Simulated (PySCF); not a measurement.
Relativistic effects on the NMR shieldings of (H2In-mu-CCH)2

Bonds: In1-C4 2.310 Å, In1-C9 2.338 Å, C4-C5 1.228 Å, C4-In6 2.337 Å, In6-C9 2.308 Å, C9-C10 1.228 Å. In1 carries H2, H3; C5 carries H11; In6 carries H7, H8; C10 carries H12.

Calculated values (PySCF 2.14 with density-fitted X2C routines): GIAO shieldings, PBE0/pcSseg-1 (x2c-TZVPall-2c with s functions decontracted on In), isolated molecule, finite nuclei, structure from PBE0-D3(BJ)/def2-SVP.

Equivalent atoms are averaged.

Isotropic shieldings, spin-free X2C:
```tsv
atoms	σ (ppm)
In1/In6	3132
C4/C9	93.5
C5/C10	53.3
H2/H3/H7/H8	25.93
H11/H12	28.70
```

Question: What does spin–orbit coupling add to each value?

Answer: 
```json
{"atoms": "In1/In6", "place against the nearest atom past Zn": "itself", "spin change": "+787", "σ, full (ppm)": "3919"}
{"atoms": "C4/C9", "place against the nearest atom past Zn": "bonded", "spin change": "+1.1", "σ, full (ppm)": "94.5"}
{"atoms": "C5/C10", "place against the nearest atom past Zn": "2 bonds away", "spin change": "+0.3", "σ, full (ppm)": "53.6"}
{"atoms": "H2/H3/H7/H8", "place against the nearest atom past Zn": "bonded", "spin change": "-2.15", "σ, full (ppm)": "23.78"}
{"atoms": "H11/H12", "place against the nearest atom past Zn": "3 bonds away", "spin change": "+0.09", "σ, full (ppm)": "28.78"}
```

Spin change: spin–orbit X2C less spin-free X2C; at a heavy nucleus it also holds the spin-dependent field terms, which shield all compounds of the element alike (a few ppm at F already). Among H and C the largest spin change is at H2/H3/H7/H8 (bonded): deshielded by 2.15 ppm, so its chemical shift rises against a spin-free estimate.

Question: How much does spin–orbit coupling lower the total energy, and what happens to the HOMO–LUMO gap?

Answer: With screened-nuclear spin–orbit coupling the energy falls by 39.4 eV, nearly all of it in the cores of the heavy atoms; the gap stays at 6.24 eV.

Time and hardware: of two timed runs behind this (inputs of 12 atoms), the shorter took 2.2 min of wall time and the longer 7.5 min, on one thread of Arm Neoverse V1. The hosts were shared with other jobs, which can slow a run.
